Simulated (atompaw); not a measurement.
# Tm: PAW (atompaw) pseudisation with PBEsol, scalar-relativistic reference atom.

The input file (atompaw 4.2.0.5):

```
Tm 69
GGA-PBESOL scalarrelativistic loggrid 2001 logderivrange -6 5 276
6 6 5 4 0 0
6 0 1.5
6 1 0
5 2 1
4 3 12
0 0 0
c
c
c
c
v
v
c
c
c
v
v
c
c
v
c
3
2.20 2.10 2.10 2.05
n
n
y
0.1
n
y
0.1
n
custom polynom2 7 10 vanderbiltortho sinc
bessel
1.40
2.05
2.15
2.20
2.10
2.20
2.20
PWSCFOUT
UPFDX 0.0125d0 UPFXMIN -7.d0 UPFZMESH 69.d0
END
```

Command:

```bash
atompaw < Tm.input > Tm.log
```

Resulting log (summary file):

```
Completed calculations for Tm (AE)

 Exchange-correlation type: GGA, Perdew-Burke-Ernzerhof modified (PBEsol)

 Radial integration grid is logarithmic
 r0 =   9.8597753E-05 h =   6.8032450E-03   n =      2001 rmax =   8.0000000E+01

 Scalar relativistic calculation

 AEatom converged in  32 iterations
   nz     =  69.00
   delta  =       1.117248588516E-14

 All Electron Orbital energies:
  n  l      occupancy      energy
  1  0      2.0000000E+00 -4.3568950E+03
  2  0      2.0000000E+00 -7.3573583E+02
  3  0      2.0000000E+00 -1.6598113E+02
  4  0      2.0000000E+00 -3.3312061E+01
  5  0      2.0000000E+00 -4.4716719E+00
  6  0      1.5000000E+00 -5.2545848E-01
  2  1      6.0000000E+00 -6.4972723E+02
  3  1      6.0000000E+00 -1.3994301E+02
  4  1      6.0000000E+00 -2.4746733E+01
  5  1      6.0000000E+00 -2.4664440E+00
  6  1      0.0000000E+00 -2.5872580E-01
  3  2      1.0000000E+01 -1.0779294E+02
  4  2      1.0000000E+01 -1.3376138E+01
  5  2      1.0000000E+00 -3.5968579E-01
  4  3      1.2000000E+01 -9.3672099E-01

 Total energy
   Total                    :   -27125.80574458278716

 ---
 Completed calculations for Tm (SC)

 Exchange-correlation type: GGA, Perdew-Burke-Ernzerhof modified (PBEsol)

 Radial integration grid is logarithmic
 r0 =   9.8597753E-05 h =   6.8032450E-03   n =      2001 rmax =   8.0000000E+01

 Scalar relativistic calculation

 SCatom converged in   6 iterations
   nz     =  69.00
   delta  =       8.362021684619E-16

 Valence Electron Orbital energies:
  n  l      occupancy      energy
   5  0      2.0000000E+00 -4.4716719E+00
   6  0      1.5000000E+00 -5.2545849E-01
   5  1      6.0000000E+00 -2.4664440E+00
   6  1      0.0000000E+00 -2.5872580E-01
   5  2      1.0000000E+00 -3.5968579E-01

 Total energy
   Total                    :   -27125.80574458924821
   Valence                  :     -625.46575028444863

 PAW parameters:
       lmax =            3
         rc =    2.2031094908986701
        irc =         1473
   rc_shape =    2.1006459017628774
    rc_vloc =    2.1006459017628774
    rc_core =    2.0582048420225547
   Vloc: truncated form - Vps(r)=A.sin(qr)/r for r<rc
   Projector type: improved polynomial pseudization + Vanderbilt ortho.
   Sinc^2 compensation charge shape zeroed at   2.1006E+00

 Number of basis functions     7
 No.   n  nodes  l      Energy         Cp coeff         Occ
  1    5    4    0   -0.4471672E+01  0.9579022E+00  0.2000000E+01
  2    6    5    0   -0.5254585E+00  0.7021455E+02  0.1500000E+01
  3    5    3    1   -0.2466444E+01  0.2035292E+01  0.6000000E+01
  4    6    4    1   -0.2587258E+00  0.9097049E+02  0.0000000E+00
  5    5    2    2   -0.3596858E+00  0.2694059E+03  0.1000000E+01
  6  999    3    2    0.1000000E+00  0.6413332E+02  0.0000000E+00
  7  999    1    3    0.1000000E+00  0.6674145E+01  0.0000000E+00

 Eigenvalues of overlap operator (in the basis of projectors):
    1        3.78764633E-01
    2        4.75491510E-01
    3        1.26443358E+00
    4        1.71142945E+01
    5        2.52773796E+01
    6        3.70696381E+02
    7        5.18843372E+04

 Orbital leakage outside PAW augmentation regions
   orb  is_core?  %out_of_sphere
   1 0    T           0.00
   2 0    T           0.00
   3 0    T           0.00
   4 0    T           0.00
   5 0    F           2.13
   6 0    F          89.72
   2 1    T           0.00
   3 1    T           0.00
   4 1    T           0.00
   5 1    F           8.07
   6 1    F          96.37
   3 2    T           0.00
   4 2    T           0.00
   5 2    F          56.99
   4 3    T           1.21

 Summary of PAW energies
   Total valence energy     :   -625.46575320518286
   Smooth energy            :     37.80977147713186
   One center               :   -663.27552468231477
   Smooth kinetic           :     21.18031416505264
   Vloc energy              :     16.38456530163292
   Smooth exch-corr         :    -11.78008050541301
   One-center xc            :   -548.98226795830465
```

The run took about 8 s on one core of a shared server CPU.
